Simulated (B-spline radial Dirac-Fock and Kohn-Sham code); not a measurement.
# Characteristic X-ray lines: No

System: neutral nobelium, 1s2 2s2 2p6 3s2 3p6 3d10 4s2 4p6 4d10 4f14 5s2 5p6 5d10 5f14 6s2 6p6 7s1 7p1 (not the ground configuration).

Input of the calculation (task.json; shells as n, l, electrons):

```json
{"items": [{
  "Z": 102,
  "q": 0,
  "cfg": [[1, 0, 2], [2, 0, 2], [2, 1, 6], [3, 0, 2], [3, 1, 6], [3, 2, 10], [4, 0, 2], [4, 1, 6], [4, 2, 10], [4, 3, 14], [5, 0, 2], [5, 1, 6], [5, 2, 10], [5, 3, 14], [6, 0, 2], [6, 1, 6], [7, 0, 1], [7, 1, 1]],
  "A": 259,
  "rrms": 5.8989,
  "do": ["binding"]
}]}
```

Launch: `python xray_run.py task.json out`

Method: ΔSCF Dirac-Fock with Breit, self-energy and vacuum polarisation, finite nucleus, configuration average. Computed with a radial atomic solver. A line energy is the difference of two single-hole energies; the list is a selection of electric-dipole transitions between resolved j subshells. Correlation and solid-state effects are left out.

| line | energy (keV) | wavelength (Å) |
| --- | --- | --- |
| K-N3 | 147.726 | 0.083928 |
| K-N2 | 147.305 | 0.084168 |
| K-M3 | 143.488 | 0.086407 |
| K-M2 | 141.961 | 0.087337 |
| K-L3 | 127.350 | 0.097357 |
| K-L2 | 120.944 | 0.10251 |
| L1-O3 | 28.934 | 0.42851 |
| L2-O4 | 28.089 | 0.44140 |
| L1-N3 | 27.757 | 0.44667 |
| L1-N2 | 27.336 | 0.45356 |
| L2-N4 | 27.107 | 0.45738 |
| L2-N1 | 26.153 | 0.47407 |
| L1-M3 | 23.519 | 0.52716 |
| L2-M4 | 23.226 | 0.53382 |
| L1-M2 | 21.992 | 0.56376 |
| L3-O5 | 21.700 | 0.57137 |
| L3-O1 | 21.356 | 0.58055 |
| L3-N5 | 20.776 | 0.59678 |
| L3-N4 | 20.702 | 0.59891 |
| L2-M1 | 20.572 | 0.60268 |
| L3-N1 | 19.747 | 0.62785 |
| L3-M5 | 17.106 | 0.72482 |
| L3-M4 | 16.820 | 0.73713 |
| L3-M1 | 14.166 | 0.87520 |
| M3-N5 | 4.6372 | 2.6737 |
| M4-N6 | 4.3849 | 2.8275 |
| M5-N7 | 4.1195 | 3.0097 |
| M5-N6 | 4.0993 | 3.0245 |
| M5-N3 | 3.2714 | 3.7900 |
| M4-N2 | 3.1355 | 3.9543 |
